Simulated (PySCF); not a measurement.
Trend along the halogens: MO molecules

PBE0 with double-zeta basis sets in PySCF, for the lowest determinant that a PBE0 search found; no spin–orbit coupling. De refers to high-spin ground-configuration atoms. A positive dipole means M(−)O(+).

```csv
M,basis,state (unpaired electrons),Re (Å),ωe (cm⁻¹),De (eV),μ (D)
F,def2-SVP,doublet (π ↑),1.324,1171,2.39,-0.06
I,x2c-SVPall,doublet (π ↑),1.923,651,2.15,-2.36
At,def2-SVP,doublet (π ↑),2.037,590,1.89,-2.76
```

The shortest bond is that of OF (1.324 Å), the longest that of AtO (2.037 Å).

The rows differ in basis set, which adds steps of its own.

Down a group the atoms grow and get heavier, so bonds lengthen and wavenumbers fall; this series shows no clear exception.

Spin–orbit coupling is left out, which matters for elements this heavy, above all for dissociation energies. States were picked by a PBE0 search and need not be the measured ground states.
